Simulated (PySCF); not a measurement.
## A small calculation by hand: oscillator strength and radiative lifetime

In2(mu-NH2)2(Me)4 (C₄H₁₆In₂N₂), SMILES [CH3][In]([CH3])[NH2].[CH3][In]([CH3])[NH2] (of the two monomers; the molecule is their bridged dimer), neutral, multiplicity 1.

Geometry: B3LYP-D3(BJ)/def2-SVP. The isomer is the one that the SMILES or the coordinates give; other isomers of the formula were not compared. The def2 effective core potentials stand for the cores of In; spin–orbit coupling is left out. One conformer was computed; it need not be the lowest.

TDA-LC-ωPBE/def2-SVP (PySCF) puts the first singlet state with f over 0.02 at 7.31 eV (vertical), with the transition dipole (0.000, 0.000, 1.787) in atomic units.

**Question.** Find the oscillator strength, the wavelength and the radiative lifetime that this transition would have in vacuum if emission retraced absorption.

**Answer.** 
|μ|² = 3.1934 au, so |μ| = 4.54 D. ΔE = 7.31/27.211 = 0.2686 hartree. f = (2/3) ΔE |μ|² = 0.572 (the program prints 0.572).
λ = 1239.84/7.31 = 170 nm; ν = 58959 cm⁻¹.
Einstein's coefficient A = 0.6670 ν² f s⁻¹ (ν in cm⁻¹) = 1.3e9 s⁻¹, so τ = 1/A = 0.75 ns. This state is S4; the lower singlets have f = 0.000, 0.000, 0.000. The figure is the radiative limit of this one transition; relaxation, internal conversion, crossing to triplets and a medium change what is measured.
